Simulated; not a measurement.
Values are calculated unless marked as measured or tabulated.
Problem. Level of theory: scalar-relativistic Kohn-Sham, PBE, spin-polarised, spherical densities, finite nucleus; open shells are filled with parallel spins first (spin-orbit coupling, left out, can overturn this in heavy ions); Fermi nuclear charge, rms radius of each element as measured or else 0.836 A^(1/3) + 0.57 fm (a radial shooting solver on a logarithmic mesh with Libxc functionals). Each species is in its NIST ground configuration. Rank Ar3+, Ne3+, Kr3+, Xe3+, Rn3+ by Delta-SCF ionisation energy (eV), largest first.

Solution. Ne3+ 97.671, Ar3+ 59.206, Kr3+ 51.109, Xe3+ 43.369, Rn3+ 40.560.

Run times: 10 timed runs behind this took 0.09 to 0.57 s of wall time each (median 0.22 s), on one thread (processor not recorded).
